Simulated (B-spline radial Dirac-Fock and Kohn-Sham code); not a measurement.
**Db⁵⁺: photoemission with Cu Kα (8047.8 eV) photons**

System: dubnium as Db⁵⁺, [Rn] 5f14 (predicted ground configuration).

Method: independent-particle photoionisation in a Dirac-Hartree-Slater potential with a Latter tail, all multipoles, thresholds from Dirac-Fock ΔSCF. Computed with a radial B-spline solver. The asymmetry parameter β is from the dipole term alone. Kinetic energies are from the vacuum level.

```
subshell  electrons  binding (eV)  kinetic (eV)  σ (kb)     β
   3p3/2          4        6256.4        1791.4    31.4  1.18
   3d3/2          4        5543.1        2504.7    40.3  1.03
   3d5/2          6        5216.2        2831.6       ?     ?
      4s          2        2418.1        5629.7    2.82  1.54
   4p1/2          2        2196.9        5850.9    3.74  1.65
   4p3/2          4        1695.7        6352.1    8.91  1.63
   4d3/2          4        1352.3        6695.5    8.27  1.41
   4d5/2          6        1266.1        6781.7    10.6  1.36
   4f5/2          6         813.2        7234.6    2.96  1.01
   4f7/2          8         789.2        7258.6    3.53  0.96
      5s          2         635.6        7412.2   0.873  1.58
   5p1/2          2         540.2        7507.6    1.09  1.71
   5p3/2          4         407.2        7640.6    2.40  1.68
   5d3/2          4         266.8        7781.0    1.86  1.46
   5d5/2          6         247.1        7800.7    2.34  1.37
   5f5/2          6         85.75        7962.1   0.464  1.00
   5f7/2          8         82.49        7965.3   0.543  0.95
      6s          2         148.7        7899.1   0.197  1.59
   6p1/2          2         115.3        7932.5   0.216  1.72
   6p3/2          4         89.94        7957.9   0.425  1.70
```

Q: What are σ and β for 3d5/2?

A: σ = 51.7 kb, the largest of all subshells and 30 % of the total, and β = 1.19.
